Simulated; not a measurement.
Consider the atomization: `CCB1C[Te]1` → B• + 3 C• + 7 H• + Te•.

Program: an electronic-structure code. Geometries: PBE0-D4/def2-TZVP. ΔE: electronic, gas phase. CCSD(T)/CBS is the MP2 limit (def2-TZVPP, def2-QZVPP) plus CCSD(T) − MP2 in def2-TZVPP, frozen cores. This one scheme is used for every species, atoms too. For atomizations the MP2-based limit and the directly extrapolated one differ by several kJ/mol either way, and by 10 to 25 for some Ge, Se and Sn compounds, so smaller differences from it don't rank the levels. Open shells (•) are unrestricted, without spin–orbit coupling. Spin–orbit coupling would lower the free atoms: a little for B, C; strongly for Te. Elements past krypton have def2 core potentials. Bonds to Te are less sure, by a few kJ/mol each and by 10 to 20 or more in all where they break to atoms, as the def2 sets lack core-valence functions. Each species was taken in one conformer, which may not be the lowest.

```
     species  CCSD(T)/CBS(def2) energy (Eh)
`CCB1C[Te]1`                     -410.89481
          B•                      -24.60433
          C•                      -37.79194
          H•                       -0.50000
         Te•                     -267.67675
```

Work out ΔE.

ΔE = 7 × (-0.50000) + 3 × (-37.79194) + (-24.60433) + (-267.67675) − (-410.89481) = 1.73791 Eh = +4562.9 kJ/mol.

Largest T1 diagnostic among the species: 0.014.

In def2-TZVPP, CCSD(T) changes the Hartree–Fock value by +1059.9 kJ/mol (the triples alone add +73.7 kJ/mol) and MP2 changes it by +1135.9 kJ/mol; breaking electron pairs costs correlation energy, which Hartree–Fock lacks. From r2SCAN to r2SCAN0 (25 % exact exchange), in def2-TZVPP and without D4, ΔE moves by −53.4 kJ/mol: exact exchange takes away binding that semilocal exchange gives to molecules. The D4 term adds +42.0 kJ/mol with B3LYP and +22.2 kJ/mol with PBE0; it sums over pairs of atoms, weighted by their polarisabilities, and B3LYP, whose exchange is more repulsive, gets the larger term.

B3LYP here is the variant with VWN-RPA as its local correlation; programs differ in this.

Wall times of runs on species here (12 atoms): PBE0-D4/def2-TZVPP single point, 3.5 s; MP2/def2-QZVPP single point, 37 s; PBE0-D4/def2-TZVP relaxation, 2.4 min; PBE0-D4/def2-TZVP vibrational analysis, 3.6 min; CCSD(T)/def2-TZVPP single point, 6.4 min. They ran on 4 threads of Arm Neoverse V2. The hosts were shared, and the program was a development build.
